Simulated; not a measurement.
Reactions of `C#CC(F)(F)F`.

Computed with an electronic-structure code on PBE0-D4/def2-TZVP structures; ΔE is electronic, products minus reactants. CCSD(T)/CBS adds triple-zeta CCSD(T) − MP2 to the extrapolated MP2 energy (def2 sets, frozen cores). This one scheme is used for every species, atoms too. DFT in def2-TZVPP. Open shells (•) are unrestricted, without spin–orbit coupling. Spin–orbit coupling would lower the free atoms: a little for C, F. def2 core potentials past Kr. For Sn outer-core shells are correlated without core-valence functions, so the limit isn't a true one: a few kJ/mol of doubt a bond, and 10 to 20 or more in all where bonds break to atoms. Each species was taken in one conformer, which may not be the lowest.

| reaction | r2SCAN-D4 (kJ/mol) | CCSD(T)/CBS(def2) (kJ/mol) |
| --- | --- | --- |
| `C#CC(F)(F)F` → `C#CF` + `F[C]F` | 358 | 344 |
| `C#CC(F)(F)F` + `C=CCS` → `C=CCSC(F)(F)F` + `C#C` | 0 | 0 |
| `C#CC(F)(F)F` + `[Cl][SnH]([Cl])[Cl]` → `C#[C][Sn]([Cl])([Cl])[Cl]` + `FC(F)F` | -44 | -61 |
| `C#CC(F)(F)F` + `O=CO` → `O=COC(F)(F)F` + `C#C` | 18 | 17 |
| `C#CC(F)(F)F` + CH₃OH → `C#COC` + `FC(F)F` | 29 | 38 |
| `C#CC(F)(F)F` → 3 C• + 3 F• + H• | 3110 | 3080 |

Largest T1 diagnostic: 0.017, for `F[C]F`.

Wall-clock times of runs on species here: PBE0-D4/def2-TZVP vibrational analysis (11 runs), 4.8 s to 3.1 min each. They ran on 2 to 4 threads of various AMD EPYC and Arm Neoverse processors (where recorded). Some shared hosts; development build.
